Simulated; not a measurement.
Reactions of CH7AlOSi, SMILES `CO[SiH2][AlH2]`.

Program: an electronic-structure code. Geometries: PBE0-D4/def2-TZVP. ΔE: electronic, gas phase. CCSD(T)/CBS is the MP2 limit (def2-TZVPP, def2-QZVPP) plus CCSD(T) − MP2 in def2-TZVPP, frozen cores. This one scheme is used for every species. Double bonds are as drawn, so ΔE can hold a change between cis and trans. Elements past krypton have def2 core potentials. For Sn outer-core shells are correlated without core-valence functions, which leaves a few kJ/mol of doubt a bond. Each species was taken in one conformer, which may not be the lowest.

(1) Order these by ΔE at CCSD(T)/CBS, lowest first. (An estimate is asked.)
A. `CO[SiH2][AlH2]` + `C=CC([SiH3])=S` → `C=C[SiH2][AlH2]` + `COC([SiH3])=S`
B. `CO[SiH2][AlH2]` + `CB[SiH3]` → `CB[SiH2][SiH2][AlH2]` + CH₃OH
C. `CO[SiH2][AlH2]` + `N[SiH2]S` → `N[SiH2][S][AlH2]` + `CO[SiH3]`
D. `CO[SiH2][AlH2]` + `[OH][AlH2]` → `[AlH2][O][SiH2][AlH2]` + CH₃OH
E. `CO[SiH2][AlH2]` + `[OH][SnH3]` → `[OH][SnH2][AlH2]` + `CO[SiH3]`
F. `CO[SiH2][AlH2]` + `F/C=C\S` → `F/C=C/[S][AlH2]` + `CO[SiH3]`
G. `CO[SiH2][AlH2]` + `OC[SiH2][SiH3]` → `[AlH2][O]C[SiH2][SiH3]` + `CO[SiH3]`
H. `CO[SiH2][AlH2]` + H–F → `F[SiH2][AlH2]` + CH₃OH

Largest T1 diagnostic: 0.017, for `C=CC([SiH3])=S`.

Results:

(1) G (-148.9 kJ/mol), C (-140.0 kJ/mol), F (-113.5 kJ/mol), E (-49.9 kJ/mol), H (-35.3 kJ/mol), D (-15.8 kJ/mol), B (+52.0 kJ/mol), A (+96.3 kJ/mol).

Wall-clock times of runs on species here (2 to 15 atoms): PBE0-D4/def2-TZVPP single point (20 runs), 0.15 to 6 s each; PBE0-D4/def2-TZVP relaxation (20 runs), 0.76 s to 3.4 min each; CCSD(T)/def2-QZVPP single point (4 runs), 0.75 s to 1.9 min each; PBE0-D4/def2-TZVP vibrational analysis (16 runs), 1.2 s to 5.3 min each. They ran on 2 to 4 threads of Arm Neoverse V1 or Arm Neoverse V2 (where recorded). Some hosts were shared, and the program was a development build.
